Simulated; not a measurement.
```yaml
crystal:
  periodic: [false, false, false]
  atoms:
    - {symbol: C, position_ang: [-1.502475, 0.009563, 0.543528]}
    - {symbol: B, position_ang: [-0.088037, 0.305997, -0.138093]}
    - {symbol: C, position_ang: [1.183927, 0.470166, 0.890384]}
    - {symbol: N, position_ang: [0.216135, -1.269320, -0.937292]}
    - {symbol: O, position_ang: [-0.152676, 1.152518, -1.085770]}
    - {symbol: H, position_ang: [-1.897163, 0.782937, 0.964409]}
    - {symbol: H, position_ang: [-1.548217, -0.715400, 1.175900]}
    - {symbol: H, position_ang: [-2.284098, 0.050488, -0.357524]}
    - {symbol: H, position_ang: [1.076823, 1.445181, 1.311116]}
    - {symbol: H, position_ang: [1.998700, 0.531581, 0.396297]}
    - {symbol: H, position_ang: [1.256465, -0.145897, 1.705269]}
    - {symbol: H, position_ang: [-0.123179, -1.779511, -0.261134]}
    - {symbol: H, position_ang: [1.290709, -1.075637, -1.120374]}
    - {symbol: H, position_ang: [-0.387544, -1.496635, -1.612127]}
    - {symbol: H, position_ang: [0.744850, 1.881207, -1.207846]}
basis:
  gaussian: {orbitals: cc-pVTZ-DK, final_grid: {core_spheres: 20, valence_spheres: 16, degree: 47}, nuclear_model: gaussian}
hamiltonian: {xc: {name: B3LYP}, dispersion: d3bjatm, pseudopotentials: {relativity: scalar}}
accuracy: high
scf: {lower_state_search: off}
relax: {f_tol: 0.001, max_steps: 2}
output: {forces: true}
```

```sh
$ dft run in.yaml --threads 4 --pin off --events-out ev --progress --plain --max-ram 10444MiB
```

Output, abridged:

```
Functional definition: B3LYP
5733 factors; integrals over basis functions are off by at most 1.8e-9 eV
mean field evaluation 1: about -6432.8016 eV, gradient 1.1e2 eV
mean field evaluation 2: about -6398.4488 eV, gradient 1.6e2 eV
mean field evaluation 4: about -6454.5505 eV, gradient 1.3e1 eV
mean field evaluation 8: about -6454.8954 eV, gradient 6.2e-1 eV
mean field evaluation 16: about -6454.8961 eV, gradient 2.7e-5 eV
mean field -6454.89609368 eV, -237.2130561569 hartree, gradient 5.6e-8 eV, S^2 0.000000; 0 other end points of the search recorded, 0 dependent functions left out
reference -6454.89614081 eV, -237.2130578891 hartree; 21, 21 occupied and 269, 269 virtual orbitals, 5733 factors
relax step   1: F+E_penalty+E_count = -6455.39099190 eV  Δ(F+E_penalty+E_count) = +0.000e0 eV  max|allowed force component| = 8.582e0 eV/Å  Δτ_max = 0.0000 Å  (20 SCF iters, accepted)
5744 factors; integrals over basis functions are off by at most 2.5e-9 eV
mean field -6458.37216887 eV, -237.3407995642 hartree, gradient 2.3e-8 eV, S^2 0.000000; 0 other end points of the search recorded, 0 dependent functions left out
reference -6458.37221626 eV, -237.3408013056 hartree; 21, 21 occupied and 269, 269 virtual orbitals, 5744 factors
relax step   2: F+E_penalty+E_count = -6458.85666621 eV  Δ(F+E_penalty+E_count) = -3.466e0 eV  max|allowed force component| = 3.067e0 eV/Å  Δτ_max = 0.1925 Å  (29 SCF iters, accepted)
Error: geometry relaxation did not converge after 2 steps: max|allowed force component| = 3.07e0 eV/Å (threshold 1.0e-3). Raise `relax.max_steps` over both its present limit and 2, loosen `relax.f_tol`, or start from a geometry closer to equilibrium. Where this run's directory can be resumed (`checkpoint.write`), a resume goes on for up to `relax.max_steps` more
```

Something in this input is off. What?

The relaxation is allowed too few steps for its threshold. The run did not converge.

B3LYP here is the variant with VWN-RPA as its local correlation; programs differ in this.

The run that failed lasted 68 s of wall time on 4 threads of Arm Neoverse V2. The host was shared, so the time is rough. The program was a development build.
